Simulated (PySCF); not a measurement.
**Two-component Hartree-Fock for Es⁷²⁺ (einsteinium, charge +72)**

Start: [Ar] 3d9; 3d3/2 filled at m_j = -1/2, +1/2, +3/2; 3d5/2 filled at m_j = -5/2, -3/2, -1/2, +1/2, +3/2, +5/2. Calculated with PySCF 2.14 in an uncontracted even-tempered set (15 s from 27 bohr⁻², ratio 2.8; 13 p from 35 bohr⁻², ratio 2.8; 8 d from 35 bohr⁻², ratio 2.8; 3 f from 120 bohr⁻², ratio 3): generalised Hartree-Fock with the X2C-1e Hamiltonian and a Gaussian nucleus; one run each with spin-orbit coupling (SO) screened by Boettger's factors, then bare. This is a chosen level, not necessarily the ground level.

```tsv
spinor shell	electrons	ε, screened SO (eV)	ε, bare SO (eV)	weight of nominal j (bare SO)	rms radius, bare SO (bohr)
1s1/2	2	-144420.5	-144414.9	1.000	0.0136
2s1/2	2	-32021.3	-32019.8	1.000	0.0550
2p1/2	2	-31133.8	-31256.5	1.000	0.0455
2p3/2	4	-25560.3	-25534.1	1.000	0.0562
3s1/2	2	-11764.4	-11764.0	1.000	0.138
3p1/2	2	-11371.3	-11401.0	1.000	0.130
3p3/2	4	-9978.1	-9971.4	1.000	0.150
3d3/2	3	-9433.3	-9453.5	1.000	0.128
3d5/2	6	-9158.4	-9146.8	1.000	0.133
```

```
   quantity   screened SO       bare SO
E (hartree)  -28761.60169  -28767.93286
        M_J           3/2           3/2
       ⟨J²⟩         3.750         3.750
       ⟨L²⟩         6.241         6.254
       ⟨S²⟩         0.991         1.004
```

Each row is a mean over spinors that exchange with the open shell spreads, by up to 38.193 eV (3p1/2).

Breit and QED terms are absent; they matter most for the inner s and p1/2 levels.

Densities and radii are taken from the X2C orbitals without a picture-change correction, which distorts them close to the nucleus.
